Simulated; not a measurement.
Db2+, 103 electrons, occupied as [Rn] 5f14 6d2 7p1 (not the ground configuration). Calculated with a radial shooting solver on a logarithmic mesh with Libxc functionals: scalar-relativistic Kohn-Sham, PBEsol, spin-polarised, spherical densities, point nucleus; open shells are filled with parallel spins first (spin-orbit coupling, left out, can overturn this in heavy ions).

Radial electron density D(r) = 4 pi r^2 rho(r):

r (bohr),D(r) (e/bohr),spin D(r)
0.001719,80.99,-0.000181
0.002018,93.13,-0.000199
0.002368,105.9,-0.000213
0.002779,118.8,-0.000220
0.003261,131.3,-0.000214
0.003827,142.6,-0.000190
0.004491,151.7,-0.000140
0.00527,157.8,-0.0000557
0.006135,160.2,0.0000666
0.007199,158.7,0.000250
0.008448,153.7,0.000500
0.009914,146.5,0.000829
0.01163,139.7,0.00125
0.01365,136.4,0.00178
0.01602,139.8,0.00247
0.0188,151.8,0.00341
0.02206,171.3,0.00478
0.02589,193.4,0.00695
0.03039,210.5,0.0105
0.03566,215.1,0.0161
0.04185,204.8,0.0245
0.04911,185.8,0.0356
0.05763,171.6,0.0474
0.06762,174.0,0.0554
0.07936,192.5,0.0528
0.09313,210.4,0.0351
0.1093,207.3,0.00659
0.1282,179.8,-0.0148
0.1505,149.1,-0.00617
0.1766,140.7,0.0370
0.2073,154.1,0.0828
0.2432,161.3,0.0833
0.2854,139.8,0.0330
0.3349,99.80,-0.00146
0.3931,69.30,0.0513
0.4613,60.60,0.160
0.5413,61.77,0.195
0.6352,57.80,0.0890
0.7454,46.77,-0.0449
0.8748,34.74,-0.0138
1.018,25.80,0.241
1.195,18.65,0.649
1.402,12.68,1.02
1.646,7.757,1.21
1.931,4.270,1.22
2.266,2.253,1.11
2.66,1.281,0.941
3.121,0.8226,0.746
3.663,0.5361,0.524
4.298,0.3060,0.305
5.044,0.1401,0.140
5.919,0.04913,0.0491
6.946,0.01250,0.0125
8.152,0.002144,0.00214
9.566,0.0002316,0.000232

D(r) has 5 maxima, at r = 0.00628, 0.0345, 0.0993, 0.236, 0.541 bohr, and minima at 0.0138, 0.0614, 0.171, 0.465 bohr, inside which lie 1.79, 10.66, 30.32, 63.04 electrons.

The run behind this took 0.56 s of wall time on one thread (processor not recorded).
